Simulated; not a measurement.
Reaction (formal exchange of groups at a Zn–C bond): `[NH2][Zn][CH2]C=O` + `C=CSC` → `C[S][Zn][NH2]` + `C=CCC=O`

Calculated with an electronic-structure code (gas phase, PBE0-D4/def2-TZVP geometries, no zero-point term in ΔE). CCSD(T)/CBS adds triple-zeta CCSD(T) − MP2 to the extrapolated MP2 energy (def2 sets, frozen cores). DFT in def2-TZVPP. B3LYP here is the variant with VWN-RPA as its local correlation; programs differ in this. Scalar relativity is left out up to krypton. Each species was taken in one conformer, which may not be the lowest.

| level | ΔE (kcal/mol) | difference from CCSD(T)/CBS |
| --- | --- | --- |
| r2SCAN-D4 | -15.4 | 3.1 |
| B3LYP-D4 | -16.3 | 2.2 |
| ωB97X-V | -17.8 | 0.7 |
| B2PLYP | -16.7 | 1.8 |
| PBE | -14.5 | 4.0 |
| r2SCAN | -15.4 | 3.1 |
| B3LYP | -16.6 | 1.9 |
| HF/def2-TZVPP | -23.3 | -4.8 |
| CCSD/def2-TZVPP | -18.4 | 0.1 |
| SCS-MP2/def2-QZVPP | -18.0 | 0.5 |
| CCSD(T)/CBS | -18.5 | 0 |

Largest T1 diagnostic among the species: 0.016.

In def2-TZVPP, CCSD(T) changes the Hartree–Fock value by +6.0 kcal/mol (the triples alone add +1.1 kcal/mol) and MP2 changes it by +7.3 kcal/mol. From PBE to PBE0 (25 % exact exchange), in def2-TZVPP and without D4, ΔE moves by −2.1 kcal/mol.

CCSD(T)/CBS has its own doubt, a few kJ/mol, so smaller differences from it don't rank the levels.

Wall times of runs on species here (9 to 11 atoms): PBE0-D4/def2-TZVPP single point (4 runs), 0.8 to 3.5 s each; PBE0-D4/def2-TZVP vibrational analysis (2 runs), 2 to 3 min each. They ran on 2 to 4 threads of various AMD EPYC and Arm Neoverse processors (where recorded). Some hosts were shared, and the program was a development build.
